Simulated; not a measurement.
Species: Pu+. Configuration: [Rn] 5f6 7s1 (the NIST ground configuration). Method: scalar-relativistic Kohn-Sham, r2SCAN, spin-unpolarised, spherical densities, finite nucleus; meta-GGA in the generalised Kohn-Sham scheme; Fermi nuclear charge, rms radius 5.8948 fm; computed with a radial shooting solver on a logarithmic mesh with Libxc functionals.

Local quantities along the radius. ELF = 1/(1 + alpha^2) is the electron localisation function; alpha = (tau - tau_W)/tau_unif compares the Pauli kinetic energy density with that of the uniform gas; s = |grad rho|/(2 (3 pi^2)^(1/3) rho^(4/3)) is the reduced gradient; r v_xc is r times the local exchange-correlation potential (hartree bohr, multiplicative part alone); 4 pi r^2 rho is in e/bohr. tau is taken from the large components.

r (bohr),ELF,alpha,s,r v_xc,4 pi r^2 rho
0.0005334,1.000,0.01646,1.307,-0.1396,10.70
0.0007404,1.000,0.01830,1.090,-0.1604,16.69
0.001028,1.000,0.02103,0.9250,-0.1894,25.57
0.001427,0.999,0.02520,0.8050,-0.2277,38.27
0.001965,0.999,0.03169,0.7248,-0.2747,55.06
0.002728,0.998,0.04303,0.6754,-0.3332,76.70
0.003787,0.996,0.06414,0.6568,-0.4016,100.9
0.005257,0.989,0.1079,0.6677,-0.4787,123.0
0.007297,0.958,0.2098,0.7054,-0.5649,135.8
0.01013,0.820,0.4679,0.7475,-0.6357,133.8
0.01406,0.487,1.026,0.7027,-0.5615,122.6
0.01937,0.337,1.404,0.4696,-0.6803,122.7
0.02688,0.536,0.9302,0.2852,-0.8427,150.9
0.03732,0.740,0.5925,0.3428,-1.038,183.7
0.0518,0.619,0.7851,0.4678,-1.080,172.7
0.07191,0.350,1.364,0.3484,-0.9855,147.0
0.09983,0.593,0.8283,0.2086,-1.393,172.0
0.1386,0.662,0.7148,0.3997,-1.498,163.6
0.1908,0.309,1.496,0.3407,-1.185,112.3
0.2649,0.634,0.7605,0.1823,-1.759,129.1
0.3678,0.636,0.7567,0.4668,-1.710,98.59
0.5105,0.304,1.513,0.4278,-1.394,47.45
0.7087,0.637,0.7547,0.3467,-1.640,39.57
0.9839,0.455,1.094,0.5393,-1.420,23.29
1.366,0.456,1.093,0.5123,-1.366,12.97
1.881,0.537,0.9288,0.7671,-1.253,6.775
2.611,0.213,1.923,1.301,-0.7957,2.108
3.625,0.086,3.255,1.547,-0.6592,0.6003
5.032,0.242,1.769,2.471,-0.6959,0.1855
6.985,0.182,2.118,6.745,0.07135,0.02503
9.696,0.009,10.52,27.68,0.03356,0.0008416

On this mesh the ELF has minima near r = 0.019, 0.072, 0.19, 0.51, 1.2, 3.6 bohr, which separate the shells, and maxima near 0.037 (0.74), 0.12 (0.70), 0.31 (0.72), 0.71 (0.64), 1.6 (0.54), 5.9 (0.28).

Self-consistent cycle (total energy in hartree, residual of the potential): 1: -29541.19019, 1e+01; 2: -29550.22360, 6e+00; 3: -29552.09361, 1e+00; 4: -29552.29418, 3e-01; 5: -29552.34423, 2e-01; 6: -29552.37909, 5e-02; 7: -29552.38166, 7e-03; 8: -29552.38166, 3e-04; 9: -29552.38168, 1e-04; 10: -29552.38168, 1e-04; 11: -29552.38168, 2e-05; 12: -29552.38168, 8e-07.

Timing: the calculation behind this needed 0.24 s on one thread (processor not recorded).
